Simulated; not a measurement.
Reaction (ligand exchange at the Si–C bond): `C[SiH2]C[SiH2]Cl` + NH₃ → `N[SiH2]C[SiH2]Cl` + CH₄

Calculated with an electronic-structure code (gas phase, PBE0-D4/def2-TZVP geometries, no zero-point term in ΔE). CCSD(T)/CBS is the MP2 limit (def2-TZVPP, def2-QZVPP) plus CCSD(T) − MP2 in def2-TZVPP, frozen cores. This one scheme is used for every species. Functionals use def2-TZVPP. B3LYP here is the variant with VWN-RPA as its local correlation; programs differ in this. Each species was taken in one conformer, which may not be the lowest.

`C[SiH2]C[SiH2]Cl`:

Cartesian coordinates in Å:
```
C -0.339 -1.756 -1.673
Si -0.267 -0.975 0.023
C 0.236 0.832 -0.078
Si 0.331 1.702 1.556
Cl 0.895 3.670 1.291
H -0.631 -2.806 -1.605
H 0.636 -1.707 -2.165
H -1.065 -1.242 -2.307
H 0.713 -1.702 0.879
H -1.599 -1.070 0.685
H -0.481 1.364 -0.714
H 1.214 0.901 -0.566
H 1.344 1.075 2.440
H -0.987 1.716 2.234
```

NH₃:

Cartesian coordinates in Å:
```
N 0.125 -0.251 -0.028
H 0.451 0.240 0.795
H 0.304 0.350 -0.823
H -0.880 -0.339 0.056
```

`N[SiH2]C[SiH2]Cl`:

```xyz
13

N    -1.527   -0.131    1.966
Si   -0.937    0.402    0.440
C     0.719   -0.402    0.096
Si    1.410   -0.124   -1.602
Cl    1.487    1.897   -2.010
H    -1.730   -1.105    2.128
H    -2.173    0.454    2.471
H    -0.814    1.877    0.537
H    -1.824    0.082   -0.721
H     0.604   -1.489    0.213
H     1.440   -0.072    0.850
H     2.795   -0.641   -1.731
H     0.551   -0.749   -2.637
```

CH₄:

Z-matrix (Å, degrees):
```
C
H 1 1.090
H 1 1.090 2 109.5
H 1 1.090 2 109.5 3 -120.0
H 1 1.090 2 109.5 3 120.0
```

```csv
level,ΔE (kJ/mol),difference from CCSD(T)/CBS
r2SCAN-D4,-52.5,-0.5
PBE0-D4,-48.7,3.3
B3LYP-D4,-55.3,-3.3
ωB97M-V,-53.1,-1.1
B2PLYP,-54.8,-2.8
r2SCAN,-52.4,-0.4
PBE0,-48.1,3.9
HF/def2-QZVPP,-61.0,-9.0
MP2/def2-QZVPP,-54.2,-2.2
HF/CBS(def2),-61.1,-9.1
CCSD(T)/CBS,-52.0,0
```

Largest T1 diagnostic among the species: 0.010.

In def2-TZVPP, CCSD(T) changes the Hartree–Fock value by +9.3 kJ/mol (the triples alone add +1.0 kJ/mol) and MP2 changes it by +7.0 kJ/mol.

CCSD(T)/CBS has its own doubt, a few kJ/mol and more with outer-core shells, so smaller differences from it don't rank the levels.

Wall times of runs on species here (4 to 14 atoms): B97M-V/def2-TZVPP single point (2 runs), 1 to 1.2 s each on 2 threads; r2SCAN-D4/def2-TZVPP single point (4 runs), 0.6 to 7.5 s each on 2 to 4 threads, plus one NVIDIA H100 GPU for one of the runs; PBE0-D4/def2-TZVP vibrational analysis (2 runs), 1.7 to 7.5 s each on 2 threads; MP2/def2-QZVPP single point (2 runs), 4.3 to 45 s each on 2 to 4 threads, plus one NVIDIA H100 GPU for one of the runs. They ran on AMD EPYC 7R13 or Arm Neoverse V1 (where recorded). Some hosts and some GPUs were shared with other jobs. The program was a development build.
